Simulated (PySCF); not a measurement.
CH9GeOPSi.
Structure used (PBE0-D3(BJ)/def2-SVP), in Å, numbered top down from 1:
```xyz
14
CH9GeOPSi angstrom
C     -2.0361   -0.5027   -0.2958
Si    -1.0637   -0.2002    1.2749
O      0.0655    1.0034    1.0694
Ge     1.4296    1.2650   -0.0430
P      2.9355   -0.4997   -0.0258
H     -2.5417    0.4173   -0.6281
H     -2.8044   -1.2753   -0.1323
H     -1.3831   -0.8470   -1.1137
H     -1.9755    0.2365    2.3728
H     -0.3886   -1.4729    1.6914
H      2.1142    2.5493    0.4483
H      0.8739    1.4355   -1.4724
H      1.9188   -1.4739   -0.2741
H      2.8569   -0.6522    1.3925
```

Method: core-valence-separated Tamm–Dancoff BHandHLYP/aug-pcX-1 (pcseg-1 on H, def2-SVPD on Si, def2-SVPD on Ge, def2-SVPD on P) in PySCF, non-relativistic, gas phase, PBE0-D3(BJ)/def2-SVP geometry. BHandHLYP without relativity tends to put these K edges a few eV too low, so spacings mean more than positions.

The lowest roots of each edge with f over 0.003 (five at most, numbered afresh; weaker and dark ones are left out), with transition dipoles (au) in the frame of the coordinates:

| root | edge | E (eV) | f | μx | μy | μz |
| --- | --- | --- | --- | --- | --- | --- |
| 1 | C | 285.03 | 0.0042 | 0.0055 | 0.0075 | 0.0227 |
| 2 | C | 285.68 | 0.0218 | 0.0432 | 0.0281 | -0.0216 |
| 3 | C | 285.79 | 0.0276 | 0.0413 | -0.0457 | -0.0121 |
| 4 | C | 285.98 | 0.0134 | -0.0169 | -0.0391 | 0.0098 |
| 5 | C | 286.56 | 0.0079 | 0.0195 | 0.0012 | 0.0273 |
| 6 | O | 531.36 | 0.0181 | -0.0248 | 0.0085 | 0.0265 |
| 7 | O | 533.06 | 0.0123 | -0.0261 | -0.0115 | 0.0115 |
| 8 | O | 533.38 | 0.0143 | 0.0050 | -0.0305 | 0.0117 |
| 9 | O | 533.51 | 0.0084 | 0.0021 | -0.0026 | 0.0252 |
| 10 | O | 533.80 | 0.0155 | 0.0234 | 0.0216 | 0.0132 |

Question: Molecules are fixed in this frame and the field points along (1, 1, 0)/√2. What effective strengths 3 f cos²θ do the roots have (θ between field and μ)?

Answer: root 1 (C1): 0.002, root 2 (C1): 0.053, root 3 (C1): 0.000, root 4 (C1): 0.033, root 5 (C1): 0.005, root 6 (O3): 0.005, root 7 (O3): 0.028, root 8 (O3): 0.013, root 9 (O3): 0.000, root 10 (O3): 0.040. Root 2 is the strongest. Averaged over all orientations cos²θ is 1/3, which gives f back.

 The BHandHLYP/aug-pcX-1 (pcseg-1 on H, def2-SVPD on Si, def2-SVPD on Ge, def2-SVPD on P) calculation is non-relativistic and has no spin–orbit coupling, an omission that weighs most on germanium.

Cost: about 50 s of CPU time on one thread; the machine was shared, so the figure is rough.

One conformer stands for the species.
